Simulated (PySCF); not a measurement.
Zn(Cl)(NH2) (ClH2NZn), SMILES [NH2][Zn][Cl]. Heavy atoms are numbered as in [Zn:1]([Cl:2])[NH2:3]. Hydrogens are named by the atom that carries them.

Coordinates come from a r2SCAN-D4/def2-TZVP optimisation. One conformer was computed; it need not be the lowest.

Method: HF/def2-TZVPD (PySCF).

Mulliken values depend strongly on the basis, most of all with diffuse functions as here. ESP charges are fitted to the potential on shells at 1.4 to 2.0 van der Waals radii. Atomic charges (e), one atom of each kind:

```
atom      ESP fit  Mulliken    IAO  meta-Löwdin
--------  -------  --------  -----  -----------
Zn1          0.90      0.66   1.45         1.36
Cl2         -0.47     -0.39  -0.75        -0.73
N3 (NH2)    -1.00     -0.67  -1.19        -1.03
H on N3      0.28      0.20   0.25         0.20
```
